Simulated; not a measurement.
```yaml
crystal:
  periodic: [false, false, false]
  atoms:
    - {symbol: C, position_ang: [-1.087553, 1.466815, -0.824687]}
    - {symbol: C, position_ang: [-0.212967, 1.368358, 0.642414]}
    - {symbol: Al, position_ang: [0.823639, -0.524661, 1.056490]}
    - {symbol: C, position_ang: [0.758948, -2.227286, -0.318314]}
    - {symbol: H, position_ang: [-0.362209, 1.294345, -1.796587]}
    - {symbol: H, position_ang: [-1.964735, 0.614091, -0.886946]}
    - {symbol: H, position_ang: [-1.632541, 2.555044, -0.971029]}
    - {symbol: H, position_ang: [0.626242, 2.266967, 0.700329]}
    - {symbol: H, position_ang: [-0.954880, 1.596609, 1.597752]}
    - {symbol: H, position_ang: [1.752661, -0.673710, 2.576296]}
    - {symbol: H, position_ang: [0.106584, -2.010936, -1.330939]}
    - {symbol: H, position_ang: [0.278476, -3.212253, 0.234218]}
    - {symbol: H, position_ang: [1.891181, -2.552247, -0.662420]}
basis:
  gaussian: {orbitals: "6-31++G**"}
hamiltonian: {xc: {name: BLYP}, pseudopotentials: {relativity: scalar}}
accuracy: high
output: {forces: true}
```

```sh
$ dft run in.yaml --threads 4 --pin off --events-out ev --progress --plain --max-ram 10444MiB
```

Output, abridged:

```
Functional definition: BLYP
  name "BLYP"
  cite "Becke, Phys. Rev. A 38, 3098 (1988) doi:10.1103/PhysRevA.38.3098"
  cite "Lee, Yang & Parr, Phys. Rev. B 37, 785 (1988) doi:10.1103/PhysRevB.37.785"
  parameter beta = 0.0042
  parameter a = 0.04918
  parameter b = 0.132
  parameter c = 0.2533
  parameter d = 0.349
  exchange = b88_x(beta = beta)
  correlation = lyp_c(a = a, b = b, c = c, d = d)
3003 factors; integrals over basis functions are off by at most 3.8e-9 eV
mean field evaluation 1: about -9839.2599 eV, gradient 9.3e1 eV
mean field evaluation 2: about -9728.3744 eV, gradient 1.7e2 eV
mean field evaluation 4: about -9860.6083 eV, gradient 2.3e1 eV
mean field evaluation 8: about -9862.0405 eV, gradient 1.8e-1 eV
mean field evaluation 16: about -9862.0390 eV, gradient 1.1e-5 eV
mean field -9862.03898334 eV, -362.4232479076 hartree, gradient 4.8e-8 eV, S^2 0.000000; 0 other end points of the search recorded, 0 dependent functions left out
the calculation of the forces begins
reference -9862.03905496 eV, -362.4232505396 hartree; 20, 20 occupied and 114, 114 virtual orbitals, 3003 factors
Total energy: -9862.03905496 eV, -362.4232505396 hartree
Relativity: scalar
Atom 0 at    -1.087553     1.466815    -0.824687 Å, force    -0.250977    -0.017144    -0.454956 eV/Å
Atom 1 at    -0.212967     1.368358     0.642414 Å, force    -0.251389     1.019486     0.321455 eV/Å
Atom 2 at     0.823639    -0.524661     1.056490 Å, force    -0.118677    -0.023073    -0.227362 eV/Å
Atom 3 at     0.758948    -2.227286    -0.318314 Å, force     0.055667    -0.989381    -0.619400 eV/Å
Atom 4 at    -0.362209     1.294345    -1.796587 Å, force    -1.569808     0.398696     2.286651 eV/Å
Atom 5 at    -1.964735     0.614091    -0.886946 Å, force     2.022574     1.923690     0.247543 eV/Å
Atom 6 at    -1.632541     2.555044    -0.971029 Å, force     1.275145    -2.435622     0.425032 eV/Å
Atom 7 at     0.626242     2.266967     0.700329 Å, force    -1.877888    -1.937599    -0.245138 eV/Å
Atom 8 at    -0.954880     1.596609     1.597752 Å, force     1.531075    -0.491404    -2.180124 eV/Å
Atom 9 at     1.752661    -0.673710     2.576296 Å, force    -0.831987     0.139448    -1.356056 eV/Å
Atom 10 at     0.106584    -2.010936    -1.330939 Å, force     1.482998    -0.494844     2.298888 eV/Å
Atom 11 at     0.278476    -3.212253     0.234218 Å, force     1.056789     2.185414    -1.243632 eV/Å
Atom 12 at     1.891181    -2.552247    -0.662420 Å, force    -2.523521     0.722333     0.747099 eV/Å
Dipole moment:    -0.051605     0.024954    -0.071797 e Å
```

Run time 5.5 s (4 threads of an Intel Xeon on a shared host); peak host memory 0.49 GiB.
